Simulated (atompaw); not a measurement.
Dy (Z = 66): PAW (atompaw) pseudisation with PBEsol, scalar-relativistic reference atom.

Dy (Z = 66), PAW, made with atompaw 4.2.0.5 (PBEsol, scalar-relativistic). Core [Xe], reference 4f9 5d1 6s2 6p0. Waves: 6s (bound): rc 2.55 bohr; 6s channel at 0.25 Ry: rc 3.00 bohr; 6p (bound, empty): rc 3.00 bohr; 6p channel at 0.4 Ry: rc 3.00 bohr; 5d (bound): rc 2.45 bohr; 5d channel at 1.75 Ry: rc 3.00 bohr; 4f (bound): rc 1.40 bohr; 4f channel at 2.9 Ry: rc 1.40 bohr. Local part: bessel scheme, radius 2.25 bohr. Core correction: smooth core density matched at 1.60 bohr. Augmentation charge: sinc compensation charge, radius 3.00 bohr; PAW radius 3.00 bohr; waves and projectors: custom polynom gramschmidtortho.

Q: Is a potential produced?

A: No. atompaw 4.2.0.5 stopped with "atompaw: The overlap operator has at least one negative eigenvalue!": the overlap operator built from these waves and projectors is not positive definite.

Cost: the atompaw run behind this lasted 84 s of wall time on one thread (processor not recorded).
